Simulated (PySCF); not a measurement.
# Finite-field polarisability of In⁺ (indium, charge +1)

[Kr] 4d10 5s2, closed-shell 1S. Calculation: PySCF 2.14, in aug-cc-pwCVTZ-PP with ECP28MDF (8s7p6d4f1g, 96 functions); scalar relativity through the core potential. Frozen: 4s2 4p6 4d10. Energy changes in a uniform field (μhartree):

| axis | F (au) | HF | MP2 | CCSD | CCSD(T) |
| --- | --- | --- | --- | --- | --- |
| x | 0.0026 | -100.193 | -96.686 | -94.444 | -94.444 |
| x | 0.0052 | -400.855 | -386.831 | -377.870 | -377.870 |

(1) Derive α along x at CCSD(T) from the two fields.

(2) And the mean polarisability at each level?

Answers

(1) With ΔE = −αF²/2 − γF⁴/24, α = −(16 ΔE(F) − ΔE(2F))/(6F²) = 27.94 bohr³.

(2) HF 29.64, MP2 28.60, CCSD 27.94, CCSD(T) 27.94 bohr³.
